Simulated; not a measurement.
The gradient vanishes at this geometry of SnH3F (point group C3v).

```xyz
5

Sn     0.0359     0.0622    -0.1086
F     -0.5017    -0.8689     1.5199
H     -0.5371    -0.9302    -1.3845
H      1.7459     0.1501    -0.0134
H     -0.7430     1.5870    -0.0134
```
Charge 0, spin multiplicity 1.

Minimum or saddle, according to PBE-D3(BJ)/def2-TZVP with def2 ECPs, restricted?

Minimum. Harmonic wavenumbers (cm⁻¹): 484, 484, 578, 668, 668, 680, 1884, 1904, 1904. The finite-difference Hessian keeps the D3 coordination weights fixed.
